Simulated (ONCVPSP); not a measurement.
# What one change does to a pseudopotential (Am (Z = 95), ONCV)

| Item | Value |
| --- | --- |
| Element | Am (Z = 95) |
| Generator | ONCVPSP 4.0.1 |
| Type | optimised norm-conserving Vanderbilt (ONCV) |
| Functional | PBE |
| Relativity | scalar-relativistic |
| Frozen core | [Xe] 4f14 5d10 5f7 |
| Valence charge | 10 |
| Reference configuration | 6s2 6p6 7s2 |
| Partial waves | 6s+7s: rc 2.45 bohr, ncon 3, nbas 8, qcut 5.1 1/bohr, 2 projectors; 6p: rc 2.35 bohr, ncon 3, nbas 7, qcut 5.3 1/bohr, 2 projectors, debl 2.8 Ha; d scattering state at 0.02 Ha: rc 2.60 bohr, ncon 3, nbas 6, qcut 3.6 1/bohr, 2 projectors, debl 2.3 Ha |
| Local potential | polynomial inside 1.65 bohr (lpopt 4, dvloc0 0 Ha) |
| Core correction | Teter function, fcfact 1.75, rcfact 1.7 |

In the d channel the program set the typed energies aside and used 0.050, 2.350 Ha.

All-electron outer shells of the reference configuration (PBE, scalar-relativistic, ld1.x):

```json
{"shell": "6p", "level (eV)": "-22.86", "outermost node (bohr)": "0.83", "outermost maximum (bohr)": "1.52"}
{"shell": "7s", "level (eV)": "-3.88", "outermost node (bohr)": "1.66", "outermost maximum (bohr)": "3.43"}
{"shell": "5f", "level (eV)": "-2.53", "outermost node (bohr)": "0.41", "outermost maximum (bohr)": "0.96"}
```

Change: core correction Teter function, fcfact 1.75, rcfact 1.38.

Cutoffs: the cutoffs (Ha) at which the residual kinetic energy of the hardest occupied pseudo-wave falls to 1 and 0.1 mHa per electron; they do not see the model core or the augmentation charge, which bear on the density cutoff. Errors are all-electron minus pseudo energies relative to the spin-unpolarised reference configuration.

Question: Predict the effect on cutoff, ghosts and configuration errors.

Answer: The potential gets neither clearly harder nor softer (8.2 Ha and 11 Ha → 8.2 Ha and 11 Ha); of the 4 tests that both files solve, the error grows in 1 and shrinks in 3 by more than 15 % and 0.3 meV (median size 23.0 → 23.5 meV); neither file shows a bound ghost. A model core, the more so a compact one, raises the density cutoff, which this test does not measure.

```csv
quantity,base,changed
"cutoff, loose",8.2 Ha,8.2 Ha
"cutoff, tight",11 Ha,11 Ha
bound ghosts,none,none
GHOST(+) flags under 300 eV,s at 95.9 eV,s at 95.9 eV
"error for 6s2 6p6 7s1, meV [ΔE 6.39 eV]",-36,-21
"error for 6s2 6p6 7s0, meV [ΔE 18.27 eV]",-192,-87
"error for 6s2 6p6 7s1.5, meV [ΔE 2.55 eV]",-8.0,-5.8
"error for 6s2 6p6 6d1 7s0, meV [ΔE 8.77 eV]",-10,+25
s: phases at 2.48 bohr within 0.05 rad from the reference energy up to (Ha; the scan ends near 5),2.7,2.7
p: phases at 2.38 bohr within 0.05 rad from the reference energy up to (Ha; the scan ends near 5),to the end of the scan,to the end of the scan
d: phases at 2.64 bohr within 0.05 rad from the reference energy up to (Ha; the scan ends near 5),to the end of the scan,to the end of the scan
"rms error of d²Exc/dni dnj with the model core, mHa",3.25,4.77
```

The phases are scanned on a grid, which can step over a narrow ghost, so a range of agreement may be shorter than given.

Cost: two timed runs behind this took 5.2 s of wall time each, on one thread (processor not recorded).
